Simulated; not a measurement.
One start relaxed at several levels (unnamed code in def2-TZVP; the program runs unrestricted): Al(Et)2, multiplicity 4.

```xyz
15

Al     0.6030     0.7977     0.2581
C      1.5748    -0.7468     1.1305
C      1.2653    -2.1423     0.5796
H      1.4572    -0.8006     2.2439
H      2.6815    -0.5975     0.9695
H      1.3708    -2.2081    -0.5132
H      0.2044    -2.4353     0.8036
H      1.8980    -2.9614     1.0374
C     -1.2492     0.7755    -0.5619
C     -1.5996     2.1870    -1.0797
H     -1.9934     0.4653     0.1887
H     -1.3278     0.0517    -1.3493
H     -0.8424     2.4640    -1.8548
H     -1.5121     2.9164    -0.2638
H     -2.5306     2.2344    -1.5888
```
Charge 0, spin multiplicity 4.

Bonds are judged by distance (1.2 times the sum of covalent radii, 1.32 for bridging hydrogen, 1.5 where pieces are held stiffly; atoms across a flat four-ring of two O, N, S or halogen bridges, and doubly bridged s-block atoms, are not joined).

The multiplicity alone is fixed; the levels may sit in different spatial states.

| level | first stationary point | lowering from it (kcal/mol) | final structure | point group | Al–C bonds (Å) | C–C bonds (Å) | C–H bonds (Å) | lowest mode (cm⁻¹) | rough cost (core-s, shared machine) |
|---|---|---|---|---|---|---|---|---|---|
| PBE | minimum | 0.0 | same bonds, bent, 93° | C1 | 2.169 to 2.192 | 1.502 to 1.505 | 1.096 to 1.109 | 42 | 1000 |
| r2SCAN | minimum | 0.0 | same bonds, bent, 91° | C1 | 2.157 to 2.177 | 1.499 to 1.504 | 1.089 to 1.101 | 55 | 2000 |
| B3LYP (VWN5) | minimum | 0.0 | same bonds, bent, 92° | C1 | 2.196 to 2.231 | 1.503 to 1.505 | 1.087 to 1.100 | 42 | 2000 |
| PBE0 | minimum | 0.0 | same bonds, bent, 91° | C1 | 2.161 to 2.190 | 1.496 to 1.499 | 1.088 to 1.100 | 47 | 1000 |

PBE: At this level the state lies 69.6 kcal/mol above the end found at multiplicity 2.
PBE: At the end point <S²> = 3.75.
r2SCAN: At this level the state lies 68.5 kcal/mol above the end found at multiplicity 2.
r2SCAN, B3LYP (VWN5), PBE0: At the end point <S²> = 3.76.
B3LYP (VWN5): At this level the state lies 74.4 kcal/mol above the end found at multiplicity 2.
PBE0: At this level the state lies 72.1 kcal/mol above the end found at multiplicity 2.
